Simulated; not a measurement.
Input (LC-wPBE/def2-TZVPD):

Input:
```yaml
crystal:
  periodic: [false, false, false]
  atoms:
    - {symbol: Ge, position_ang: [-0.00000000, -0.00000000, -0.67615959]}
    - {symbol: S, position_ang: [0.00000000, 0.00000000, 1.35231918]}
basis:
  gaussian:
    orbitals: def2-TZVPD
hamiltonian:
  xc: {name: LC-wPBE}
output: {forces: true}
```

Output:

```
WARN dft: RAYON_NUM_THREADS=1 ignored (pool sized by the plan → 1); use --threads N
Functional definition: LC-wPBE
integrals: 0.04 GiB planned
666 factors; their error is unknown
integrals: 0.07 GiB planned
198 factors; integrals over basis functions are off by at most 7.0e-4 eV
mean field: 0.28 GiB planned
mean field evaluation 1: about -67341.2373 eV, gradient 3.0e1 eV
mean field evaluation 2: about -67339.9928 eV, gradient 4.1e1 eV
mean field evaluation 4: about -67343.4994 eV, gradient 1.1e0 eV
mean field evaluation 8: about -67343.4910 eV, gradient 5.4e-2 eV
mean field evaluation 16: about -67343.4910 eV, gradient 4.5e-5 eV
mean field -67343.49099998 eV, -2474.8276471915 hartree, gradient 4.5e-5 eV, S^2 0.000000; 0 other end points of the search recorded, 0 dependent functions left out
the calculation of the forces begins
reference -67343.49099998 eV, -2474.8276471917 hartree; 24, 24 occupied and 76, 76 virtual orbitals, 666 factors
Total energy: -67343.49099998 eV, -2474.8276471917 hartree
Atom 0 at    -0.000000    -0.000000    -0.676160 Å, force    -0.000000    -0.000000     1.336175 eV/Å
Atom 1 at     0.000000     0.000000     1.352319 Å, force    -0.000000     0.000000    -1.336175 eV/Å
Dipole moment:     0.000000    -0.000000    -0.533262 e Å
```
